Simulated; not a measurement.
`CC(N)[SiH2]N` and `CC(N)CN` differ in one atom or group.

PBE0-D4/def2-TZVP geometries, multiplicity 1. Each molecule was computed in one conformer, which needn't be the lowest.

| property | `CC(N)[SiH2]N` |
| --- | --- |
| HOMO energy (PBE/def2-TZVPP) / eV | -5.19 |
| size of the dipole moment (ωB97M-V/def2-TZVPP) / D | 1.25 |
| LUMO energy (PBE/def2-TZVPP) / eV | -0.22 |
| LUMO energy (B3LYP/def2-TZVPP) / eV | 0.33 |
| HOMO energy (ωB97M-V/def2-TZVPP) / eV | -8.93 |
| HOMO–LUMO gap (PBE0/def2-TZVPP) / eV | 7.20 |

Q: What does the change do to each property? (Estimate.)

A: the program gave:
```csv
property,`CC(N)CN`,shift
HOMO energy (PBE/def2-TZVPP) / eV,-5.14,0.05
size of the dipole moment (ωB97M-V/def2-TZVPP) / D,2.20,0.95
LUMO energy (PBE/def2-TZVPP) / eV,0.04,0.26
LUMO energy (B3LYP/def2-TZVPP) / eV,0.50,0.17
HOMO energy (ωB97M-V/def2-TZVPP) / eV,-9.01,-0.08
HOMO–LUMO gap (PBE0/def2-TZVPP) / eV,7.45,0.25
```

Dipoles are sizes alone; their direction can turn.

B3LYP here is the variant with VWN-RPA as its local correlation; programs differ in this.

Positive LUMOs are unbound, so they and the gaps depend on the basis.

Wall-clock times of runs on species here (15 atoms): PBE0-D4/def2-TZVPP single point (2 runs), 1.8 to 3.2 s each; PBE0-D4/def2-TZVP vibrational analysis, 2 min. They ran on 4 threads of Arm Neoverse V2 or Intel Xeon 6975P-C. The hosts were shared with other jobs. The program was a development build.
